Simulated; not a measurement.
Reaction (formal exchange of groups at a B–C bond): `C=C(C)BC` + `CC#CCC` → `CBCC#CC` + `C=C(C)C`

Isolated molecules relaxed with PBE0-D4/def2-TZVP; ΔE leaves out vibrations. CCSD(T)/CBS adds triple-zeta CCSD(T) − MP2 to the extrapolated MP2 energy (def2 sets, frozen cores). This one scheme is used for every species. DFT in def2-TZVPP. Each species was taken in one conformer, which may not be the lowest.

| level | ΔE (kcal/mol) |
| --- | --- |
| PBE-D4 | -1.4 |
| ωB97M-V | 0.1 |
| PBE0 | -0.5 |
| CCSD(T)/def2-TZVPP | 0.6 |

Problem. What does CCSD(T)/CBS give? (Estimate.)

Solution. The calculation gave: +0.6 kcal/mol. The listed levels differ from it by -2.0, -0.5, -1.1, 0.0 kcal/mol.

Largest T1 diagnostic among the species: 0.011.

In def2-TZVPP, CCSD(T) changes the Hartree–Fock value by −3.7 kcal/mol (the triples alone add −0.6 kcal/mol) and MP2 changes it by −4.8 kcal/mol.

CCSD(T)/CBS has its own doubt, a few kJ/mol and more with outer-core shells, so smaller differences from it don't rank the levels.

Wall-clock times of runs on species here (12 to 15 atoms): PBE-D4/def2-TZVPP single point (4 runs), 1.8 to 2.5 s each; CCSD(T)/def2-TZVPP single point (4 runs), 69 s to 9.3 min each. They ran on 4 threads of various Arm Neoverse and Intel Xeon processors. The hosts were shared with other jobs. The program was a development build.
